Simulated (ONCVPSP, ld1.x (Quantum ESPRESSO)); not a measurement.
# Hardness and transferability of assorted potentials

Generated with ld1.x 7.5 (TM, RRKJ, ultrasoft, PAW), atompaw 4.2 or ONCVPSP 4.0.1. The cutoff is in Ry: for ld1.x and atompaw files where the sum of valence levels is converged to 10 mRy in a Bessel basis, for ONCV files where the hardest occupied wave has 1 mHa per electron of residual kinetic energy. The error is the largest all-electron minus pseudo excitation energy over each file’s own test configurations (ionisations up to +4, promotions, holes and added fractions of an electron), all of which were solved. The labels leave out finer settings (local radius, basis sizes, second energies), which also bear on the numbers. Spin-polarised tests are not counted. The rows are a selection from randomly drawn settings: files with unsolved tests, undetermined cutoffs or missed reference levels are left out.

A true bound ghost makes a file unfit for plane-wave use even where its test errors are small: the radial tests pick states by their node count and pass the ghost by.

```tsv
element	potential	cutoff (Ry)	largest error (meV)	bound ghosts
Mg	RRKJ, PBEsol, scalar-relativistic, rc 3.68/2.70/2.40 (spd), local s, core correction yes, reference 3s0.5 3p0	6	+41	none
Sb	ONCV, LDA (Perdew-Wang 92), scalar-relativistic, rc 1.25/1.20/1.15 (spd), local smoothed, core correction no, reference 4s2 4p6 4d10 5s2 5p3, qcut 8.2/9/10.8, projectors 2/2/1	94	-294	none
Pm	TM, PBE, fully relativistic, rc 2.15/1.90/2.00/1.90 (spdf), local s, core correction no, reference 5s2 5p6 5d0 6s0 6p0	40	+2133	f5/2, f7/2
Tb	ONCV, revPBE, fully relativistic, rc 2.50/2.45/3.50 (spd), local smoothed, core correction no, reference 5s2 5p6 5d1 6s1 6p1, qcut 6.1/5/4.1, projectors 2/2/3	19	+37	none
Re	ONCV, PBEsol, scalar-relativistic, rc 1.50/1.50/2.75 (spd), local smoothed, core correction yes, reference 5s2 5p6 5d6 6s1, qcut 9.1/7.3/6.4, projectors 2/2/2	57	+40	none
Tl	TM, LDA (PZ), scalar-relativistic, rc 1.75/2.60/2.15 (spd), local s, core correction yes, reference 6s2 6p1	25	-392	d
```

Fill in the row for S: RRKJ, PBE, fully relativistic, rc 1.55/1.35/1.50 (spd), local s, core correction yes, reference 3s2 3p4.

cutoff 40 Ry, largest error +230 meV, bound ghosts: none.

Fill in the row for Ni: ONCV, PBE, scalar-relativistic, rc 1.20/1.20/1.20 (spd), local d, core correction no, reference 3s2 3p6 3d8 4s1.5 4p0.5, qcut 7.9/9.2/12.1, projectors 2/2/0.

cutoff 123 Ry, largest error -4.3 meV, bound ghosts: s.

Fill in the row for Pu: ONCV, PBE, scalar-relativistic, rc 2.30/1.85/2.90/1.15 (spdf), local smoothed, core correction no, reference 5f5 6s2 6p6 6d1 7s2, qcut 4.2/5.2/3.9/9.1, projectors 2/3/2/3.

cutoff 273 Ry, largest error -69 meV, bound ghosts: s, f.

Time and hardware: 9 timed runs behind this took 1.9 to 11 s of wall time each (median 4.5 s), on one thread (processor not recorded).
